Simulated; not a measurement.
Reactions of Cl2GaH3OSi (`[SiH3][O][Ga]([Cl])[Cl]`).

Computed with an electronic-structure code on PBE0-D4/def2-TZVP structures; ΔE is electronic, products minus reactants. CCSD(T)/CBS is the MP2 limit (def2-TZVPP, def2-QZVPP) plus CCSD(T) − MP2 in def2-TZVPP, frozen cores. This one scheme is used for every species. No spin–orbit coupling; open shells (•) take unrestricted orbitals. For Br, Ga outer-core shells are correlated without core-valence functions, which leaves a few kJ/mol of doubt a bond. Scalar relativity is left out up to krypton. Each species was taken in one conformer, which may not be the lowest.

| reaction | HF/CBS(def2) (kJ/mol) | CCSD(T)/CBS(def2) (kJ/mol) |
| --- | --- | --- |
| `[SiH3][O][Ga]([Cl])[Cl]` + H₂O → `[OH][Ga]([Cl])[O][SiH3]` + HCl | 62 | 56 |
| `[SiH3][O][Ga]([Cl])[Cl]` → `[O][Ga]([Cl])[Cl]`• + `[SiH3]`• | 419 | 560 |
| `[SiH3][O][Ga]([Cl])[Cl]` + `CNC` → `C[N](C)[Ga]([Cl])[Cl]` + `O[SiH3]` | 44 | 14 |
| `[SiH3][O][Ga]([Cl])[Cl]` + `BO` → `B[O][Ga]([Cl])[O][SiH3]` + HCl | 71 | 64 |
| `[SiH3][O][Ga]([Cl])[Cl]` + `[OH][AlH2]` → `[AlH2][O][SiH3]` + `[OH][Ga]([Cl])[Cl]` | -14 | -10 |
| `[SiH3][O][Ga]([Cl])[Cl]` + `[OH][Ga]([OH])[Br]` → `[OH][Ga]([Br])[O][SiH3]` + `[OH][Ga]([Cl])[Cl]` | 0 | -1 |
| `[SiH3][O][Ga]([Cl])[Cl]` + `O[SiH](F)[SiH3]` → `F[SiH]([SiH3])O[SiH3]` + `[OH][Ga]([Cl])[Cl]` | -3 | -5 |
| `[SiH3][O][Ga]([Cl])[Cl]` + `COB(O)S` → `COB(S)O[SiH3]` + `[OH][Ga]([Cl])[Cl]` | 16 | 11 |
| `[SiH3][O][Ga]([Cl])[Cl]` + H₂S → `[SH][Ga]([Cl])[Cl]` + `O[SiH3]` | -11 | -23 |
| `[SiH3][O][Ga]([Cl])[Cl]` + CH₃OH → `C[O][Ga]([Cl])[Cl]` + `O[SiH3]` | 25 | 15 |

Largest T1 diagnostic: 0.015, for `[SiH3]`•.

Wall-clock times of runs on species here (2 to 13 atoms): PBE0-D4/def2-TZVPP single point (24 runs), 0.2 to 10 s each on 2 to 4 threads, plus one NVIDIA H100 GPU for 2 of the runs; PBE0-D4/def2-TZVP vibrational analysis (21 runs), 0.8 s to 5 min each on 2 to 4 threads, plus one NVIDIA H100 GPU for 2 of the runs. They ran on various AMD EPYC, Arm Neoverse and Intel Xeon processors (where recorded). Some hosts and some GPUs were shared with other jobs. The program was a development build.
